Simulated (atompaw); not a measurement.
# PBE PAW (atompaw) dataset for fermium, scalar-relativistic all-electron reference.

| Item | Value |
| --- | --- |
| Element | fermium (Fm) |
| Generator | atompaw 4.2.0.5 |
| Type | PAW |
| Functional | PBE |
| Relativity | scalar-relativistic |
| Frozen core | [Xe] 4f14 5d10 |
| Valence charge | 22 |
| Reference configuration | 5f12 6s2 6p6 6d0 7s2 7p0 |
| Partial waves | 6s (bound); 7s (bound); 6p (bound); 7p (bound, empty); 6d (bound, empty); 6d channel at 4 Ry; 5f (bound); 5f channel at 0.05 Ry |
| Local potential | troulliermartins scheme with l = 4 at 0 Ry, radius 2.30 bohr |
| Core correction | smooth core density matched at 2.60 bohr |
| Augmentation charge | besselshape compensation charge, radius 2.55 bohr; PAW radius 3.00 bohr; waves and projectors: bloechl |

All-electron outer shells of the reference configuration (PBE, scalar-relativistic, ld1.x):

```tsv
shell	level (eV)	outermost node (bohr)	outermost maximum (bohr)
5p	-282.10	0.36	0.61
5d	-136.49	0.37	0.68
6s	-60.07	0.66	1.14
6p	-24.90	0.76	1.39
5f	-4.97	0.37	0.82
7s	-4.05	1.50	3.18
7p	-0.83	2.00	5.05
6d	-0.50	0.91	2.45
```

Problem. Estimate the cutoffs (Ry, on a coarse ladder) from which the occupation-weighted sum of valence levels, in a spherical-Bessel basis at the reference potential, stays within 10 and 1 mRy of its value at 400 Ry.

Solution. 45 Ry and 55 Ry.

Problem. Does the potential have ghost states?

Solution. No extra level below or beside the all-electron valence levels (s, p, d, f tested).

Problem. Is the overlap operator S = 1 + Σ q|β⟩⟨β| positive definite (Bessel basis up to 400 Ry)?

Solution. Yes: its lowest eigenvalue is 0.26 (s channel).

The atompaw run behind this took 33 s on one thread (processor not recorded).
